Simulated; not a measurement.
Values are calculated unless marked as measured or tabulated.
Effect of the nuclear size on the rutherfordium ion Rf3+, [Rn] 5f14 7s1. Code: a radial shooting solver on a logarithmic mesh with Libxc functionals. Model: Dirac Kohn-Sham, exchange-only LDA, spin-unpolarised, spherical densities, finite nucleus; Fermi nuclear charge, rms radius 5.95 fm. The rms radius is varied about that value; shifts are against it.

rms radius (fm),total energy shift (eV),density at nucleus (e/bohr^3),1s1/2 shift (meV),2s1/2 shift (meV),5p1/2 shift (meV),6s1/2 shift (meV),6p1/2 shift (meV),7s1/2 shift (meV),7p1/2 (empty) shift (meV)
5.221,-276,1.891e+07,-102000,-19700,-43.3,-75.8,-4.60,-10.7,0.322
5.7032,-95.1,1.768e+07,-35200,-6800,-15.0,-26.1,-1.59,-3.70,0.110
5.9532,0,1.711e+07,0.000,0.000,0.000,0.000,0.000,0.000,0.000
6.1794,86.9,1.663e+07,32200,6210,13.7,23.9,1.46,3.38,-0.100
6.6378,265,1.574e+07,98300,19000,42.0,72.8,4.48,10.3,-0.301

Slopes of the eigenvalues against <r^2> in GHz/fm^2, as finite differences over the two radii next to the reference (eigenvalue slopes, not the field-shift constants of lines): 1s1/2 2880000, 2s1/2 556000, 5p1/2 1230, 6s1/2 2140, 6p1/2 131, 7s1/2 303, 7p1/2 (empty) -8.96.

Run times: 5 timed runs behind this took 0.28 to 0.29 s of wall time each (median 0.29 s), on one thread (processor not recorded).
